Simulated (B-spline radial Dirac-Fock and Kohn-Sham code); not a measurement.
These are calculated numbers from an atomic code on a B-spline grid; the model is relaxed Dirac-Fock hole states (ΔSCF) with Breit and QED corrections and a finite nucleus. Electron correlation is not included.

**Question.** An atom or ion in its tabulated ground configuration has these computed binding energies (the last is its least bound level). Which is it?

```
level  binding energy (eV)
    K              59960.2
   L1              12164.8
   L3              10772.5
   M1               4382.1
   M2               4180.7
   M3               3966.0
 M4,5               3642.5
```

**Answer.** Er⁴⁴⁺: Z = 68 with 24 electrons, [Ar] 3d6. The hydrogen-like estimate √(E/Ry) = 66.4 for the K level lies 1.6 below Z (screening lowers it, relativity raises it); the outermost level, at 3642.5 eV, fixes the charge.

**Question.** Identify the element and charge state from the binding energies below (tabulated ground configuration; the least bound level is included).

| level | binding energy (eV) |
| --- | --- |
| 1s | 154907.2 |
| 2s | 32014.0 |
| 2p3/2 | 24278.5 |
| 3p3/2 | 7734.8 |
| 4s | 3942.1 |
| 4d3/2 | 2930.1 |
| 4f | 2419.8 |

**Answer.** Lr⁴⁶⁺: Z = 103 with 57 electrons, [Kr] 4d10 4f11. The hydrogen-like estimate √(E/Ry) = 106.7 for the K level lies 3.7 above Z (screening lowers it, relativity raises it); the outermost level, at 2419.8 eV, fixes the charge.

**Question.** An atom or ion in its tabulated ground configuration has these computed binding energies (the last is its least bound level). Which is it?

```
level  binding energy (eV)
    K              50485.8
   L1               8630.1
   L2               8179.2
   L3               7491.5
   M5               1435.5
   N5                379.6
 N6,7                231.6
```

**Answer.** Gd¹²⁺: Z = 64 with 52 electrons, [Kr] 4d10 4f4 5s2. The hydrogen-like estimate √(E/Ry) = 60.9 for the K level lies 3.1 below Z (screening lowers it, relativity raises it); the outermost level, at 231.6 eV, fixes the charge.
